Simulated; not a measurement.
This geometry of C$_{2}$H$_{7}$AlFO (12 atoms, charge 0, multiplicity 2) is a first-order saddle point.

Theory: UKS PBE0-D4/def2-SVP.

```xyz
12
Properties=species:S:1:pos:R:3
Al -0.075 0.117 -0.064
H -0.270 0.951 1.638
C 1.704 0.053 -0.870
H 1.904 -1.015 -1.078
H 1.643 0.536 -1.862
C 2.824 0.666 -0.033
H 3.811 0.555 -0.512
H 2.667 1.745 0.133
H 2.893 0.200 0.963
O -1.356 -0.810 -0.703
H -2.268 -0.818 -0.412
F 0.051 -0.080 1.861
```

(1) Which two structures does it join? (They come from a converged band through this point; their orientation in space is the band's.)

(2) How far does it lie above each of them?

## Answers

(1) Bonds broken: Al1–H2, Al1–F12. Bonds formed: H2–F12. C2H7AlFO becomes C2H6AlO + FH.

Image 0:

```xyz
12
Properties=species:S:1:pos:R:3
Al -0.275 0.294 0.429
H -0.310 1.875 0.354
C 1.700 0.111 -0.830
H 1.518 -0.964 -0.961
H 1.386 0.741 -1.671
C 2.804 0.559 0.051
H 3.775 0.406 -0.464
H 2.732 1.631 0.286
H 2.832 -0.013 0.989
O -1.375 -0.590 -0.530
H -1.612 -1.509 -0.395
F 0.354 -0.440 1.802
```

Image 10:

```xyz
12
Properties=species:S:1:pos:R:3
Al -0.219 0.313 -0.390
H 0.175 0.978 2.072
C 1.672 -0.013 -0.877
H 1.810 -1.107 -0.796
H 1.779 0.224 -1.951
C 2.720 0.734 -0.057
H 3.751 0.494 -0.369
H 2.607 1.828 -0.146
H 2.648 0.486 1.015
O -1.304 -0.995 -0.662
H -2.256 -0.924 -0.582
F 0.143 0.084 1.805
```

(2) 35.8 kcal/mol above the first and 4.3 kcal/mol above the second. This is the barrier of this one path; another mechanism may lie lower.

Run time: 7.9 min on 4 threads of Arm Neoverse V2, on a shared host, peak memory 0.33 GiB.
